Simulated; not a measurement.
Consider the formal exchange of groups at the Si–Te bond: `CC[SiH2][TeH]` + `BC` → `CB[SiH2]CC` + H₂Te.

Isolated molecules relaxed with PBE0-D4/def2-TZVP; ΔE leaves out vibrations. CCSD(T)/CBS adds triple-zeta CCSD(T) − MP2 to the extrapolated MP2 energy (def2 sets, frozen cores). This one scheme is used for every species. Functionals use def2-TZVPP. B3LYP here is the variant with VWN-RPA as its local correlation; programs differ in this. def2 core potentials past Kr. For Te outer-core shells are correlated without core-valence functions, which leaves a few kJ/mol of doubt a bond. One conformer a species, not always the lowest.

```
             level  ΔE (kJ/mol)  difference from CCSD(T)/CBS
            PBE-D4         78.9                        -10.7
         r2SCAN-D4         83.3                         -6.3
          B3LYP-D4         84.0                         -5.6
           ωB97X-V         82.0                         -7.6
    MP2/def2-TZVPP         96.6                          7.0
   CCSD/def2-TZVPP         81.4                         -8.2
     HF/def2-QZVPP         91.5                          1.9
    MP2/def2-QZVPP        101.3                         11.7
SCS-MP2/def2-QZVPP         96.3                          6.7
     MP2/CBS(def2)        104.6                         15.0
       CCSD(T)/CBS         89.6                            0
```

Largest T1 diagnostic among the species: 0.011.

From PBE to PBE0 (25 % exact exchange), in def2-TZVPP and without D4, ΔE moves by +4.7 kJ/mol.

CCSD(T)/CBS has its own doubt, a few kJ/mol and more with outer-core shells, so smaller differences from it don't rank the levels.

Wall times of runs on species here (3 to 16 atoms): PBE-D4/def2-TZVPP single point (4 runs), 0.3 to 3.3 s each; B3LYP-D4/def2-TZVPP single point (4 runs), 0.35 to 6.5 s each; PBE0-D4/def2-TZVP relaxation (4 runs), 1.4 to 28 s each; CCSD(T)/def2-TZVPP single point (4 runs), 0.75 s to 8.6 min each. They ran on 2 to 4 threads of Intel Xeon Platinum 8375C or Intel Xeon Platinum 8559C (where recorded). Some hosts were shared, so the times are rough. The program was a development build.
